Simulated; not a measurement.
Reactions of CH7NSi2, SMILES `N[SiH]1C[SiH2]1`.

Calculated with an electronic-structure code (gas phase, PBE0-D4/def2-TZVP geometries, no zero-point term in ΔE). CBS: MP2 limit from def2 TZ/QZ plus the TZ coupled-cluster correction, frozen cores. This one scheme is used for every species. Each species was taken in one conformer, which may not be the lowest. Close contacts that the SMILES don't draw, and that count in the energies: H···Al 1.99 Å in `[AlH2][SiH2][SiH]1C[SiH2]1`.

(1) Order these by ΔE at CCSD(T)/CBS, lowest first. (Estimate.)
A. `N[SiH]1C[SiH2]1` + `BCl` → `ClB[SiH]1C[SiH2]1` + NH₃
B. `N[SiH]1C[SiH2]1` + `NBS` → `S[SiH]1C[SiH2]1` + `NBN`
C. `N[SiH]1C[SiH2]1` + `[AlH2][SiH3]` → `[AlH2][SiH2][SiH]1C[SiH2]1` + NH₃

Largest T1 diagnostic: 0.015, for `ClB[SiH]1C[SiH2]1`.

Results:

(1) B (-0.44 eV), C (-0.03 eV), A (+0.32 eV).

Wall times of runs on species here: PBE0-D4/def2-TZVP vibrational analysis (7 runs), 3.1 s to 2.7 min each. They ran on 2 threads of various AMD EPYC and Intel Xeon processors (where recorded). Some shared hosts; development build.
